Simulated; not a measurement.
A set of 12 reactions (ligand exchange), with CCSD(T)/CBS values in kJ/mol:

| reaction | ΔE |
| --- | --- |
| `[SiH3][SiH2]N[SiH2][SiH3]` + `OBO` → `OBO[SiH2][SiH3]` + `N[SiH2][SiH3]` | -28.5 |
| `CO[Si](F)(F)C#N` + CH₃NH₂ → `CN[Si](F)(F)OC` + `C#N` | -44.0 |
| `[F][Ga]([F])[CH2][SeH]` + CH₃NH₂ → `C[NH][Ga]([F])[F]` + `C[SeH]` | -35.7 |
| `C[SiH2][BH][GeH3]` + `O[SiH3]` → `C[SiH2]BO[SiH3]` + GeH₄ | -133.3 |
| `C[SiH2][GaH][Br]` + H–F → `[F][GaH][Br]` + `C[SiH3]` | -60.7 |
| `N=C(F)[SiH](N)Cl` + CH₃OH → `CO[SiH](N)Cl` + `N=CF` | -110.1 |
| `CN[SiH](F)S` + `[OH][GaH2]` → `F[SiH](S)[O][GaH2]` + CH₃NH₂ | -73.6 |
| `Cl[SiH](Cl)[SiH](Cl)Cl` + `O[SiH2]O` → `O[SiH2]O[SiH](Cl)Cl` + `Cl[SiH2]Cl` | -135.1 |
| `O[SiH](Cl)[SiH2][SiH3]` + HCl → `O[SiH](Cl)Cl` + `[SiH3][SiH3]` | -104.0 |
| `BB[CH2][InH2]` + NH₃ → `BBN` + `[CH3][InH2]` | -68.6 |
| `N=C(F)[SiH](N)Cl` + HBr → `N[SiH](Cl)Br` + `N=CF` | -95.8 |
| `CC[SiH]1CO1` + H₂Se → `[SeH][SiH]1CO1` + `CC` | -73.0 |

Gas-phase electronic energies from the program, PBE0-D4/def2-TZVP geometries. CCSD(T)/CBS is the MP2 limit (def2-TZVPP, def2-QZVPP) plus CCSD(T) − MP2 in def2-TZVPP, frozen cores. This one scheme is used for every species. DFT in def2-TZVPP. B3LYP here is the variant with VWN-RPA as its local correlation; programs differ in this. def2 core potentials past Kr. For Br, Ga, Ge, In, Se outer-core shells are correlated without core-valence functions, which leaves a few kJ/mol of doubt a bond. Scalar relativity is left out up to krypton. One conformer a species, not always the lowest. Close contacts that the SMILES don't draw, and that count in the energies: Ga···S 2.65 Å in `F[SiH](S)[O][GaH2]`.

Give the mean, mean absolute and largest difference (level minus CCSD(T)/CBS, kJ/mol) for: PBE-D4, r2SCAN-D4, ωB97M-V, B2PLYP, PBE, r2SCAN, PBE0, B3LYP, HF/def2-TZVPP, MP2/def2-TZVPP, SCS-MP2/def2-TZVPP, CCSD/def2-TZVPP, HF/def2-QZVPP, MP2/CBS(def2). (An estimate is asked.)

Computed: 
| level | mean | mean absolute | largest |
| --- | --- | --- | --- |
| PBE-D4 | 7.7 | 8.1 | 28.5 |
| r2SCAN-D4 | -1.1 | 2.8 | -9.9 |
| ωB97M-V | -2.8 | 4.3 | -12.8 |
| B2PLYP | -5.4 | 6.9 | -20.9 |
| PBE | 5.5 | 7.0 | 26.2 |
| r2SCAN | -1.8 | 3.3 | -11.8 |
| PBE0 | 1.6 | 4.2 | 15.5 |
| B3LYP | -4.9 | 7.7 | -28.7 |
| HF/def2-TZVPP | -17.5 | 18.6 | -50.0 |
| MP2/def2-TZVPP | -3.6 | 4.2 | -9.5 |
| SCS-MP2/def2-TZVPP | -5.9 | 6.5 | -17.7 |
| CCSD/def2-TZVPP | -3.5 | 4.8 | -15.0 |
| HF/def2-QZVPP | -18.4 | 19.6 | -49.4 |
| MP2/CBS(def2) | -2.2 | 3.1 | -8.1 |

The largest T1 diagnostic in the set is 0.015, for `[OH][GaH2]` (customary mark 0.02).

CCSD(T)/CBS is a level of theory with its own doubt, and the functionals carry their triple-zeta basis error, so these figures describe this set and don't rank the functionals.

Wall-clock times of runs on species here (2 to 16 atoms): PBE-D4/def2-TZVPP single point (44 runs), 0.2 to 10 s each on 2 to 4 threads, plus one NVIDIA H100 GPU for 3 of the runs; B97M-V/def2-TZVPP single point (39 runs), 0.45 to 15 s each on 2 to 4 threads, plus one NVIDIA H100 GPU for one of the runs; CCSD(T)/def2-QZVPP single point (14 runs), 0.75 s to 5.7 min each on 2 threads, plus one NVIDIA H100 GPU for 4 of the runs; PBE0-D4/def2-TZVP vibrational analysis (37 runs), 1.2 s to 3.2 min each on 2 to 4 threads, plus one NVIDIA H100 GPU for one of the runs. They ran on various AMD EPYC, Arm Neoverse and Intel Xeon processors (where recorded). Some hosts and some GPUs were shared with other jobs. The program was a development build.
